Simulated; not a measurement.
Kinetic energies: the exact non-interacting value of the Kohn-Sham orbitals and orbital-free approximations, as 100 (|E| - |E exact|)/|E exact|, negative where the magnitude is too small. Species: Ag+ [Kr] 4d10; Sb3+ [Kr] 4d10 5s2; Yb [Xe] 4f14 6s2; As [Ar] 3d10 4s2 4p3. All-electron calculation, non-relativistic Kohn-Sham, LDA (Slater exchange, Perdew-Wang correlation), spin-polarised, spherical densities, point nucleus. Program: a radial shooting solver on a logarithmic mesh with Libxc functionals. Every spin shell is full or empty, so the densities are truly spherical. Functionals are evaluated on that one density, not self-consistently.

| functional | Ag+ | Sb3+ | Yb | As |
|---|---|---|---|---|
| exact (hartree) | 5191.56 | 6305.11 | 13382.8 | 2230.50 |
| Thomas-Fermi | -5.39 | -5.26 | -4.89 | -6.09 |
| TF + vW/9 | -0.68 | -0.68 | -0.78 | -0.79 |
| LC94 | +0.07 | +0.07 | -0.06 | -0.03 |
| revAPBEK | +0.31 | +0.29 | +0.12 | +0.28 |
| Perdew 92 | -0.67 | -0.67 | -0.77 | -0.78 |
| LKT | +19.61 | +19.03 | +16.67 | +22.46 |
| PG1 | +15.42 | +14.94 | +13.00 | +17.76 |
| DePristo-Kress | -0.09 | -0.10 | -0.26 | -0.13 |
| Ernzerhof | -0.40 | -0.40 | -0.55 | -0.43 |

Run times: 4 timed runs behind this took 0.28 to 0.44 s of wall time each, on one thread (processor not recorded).
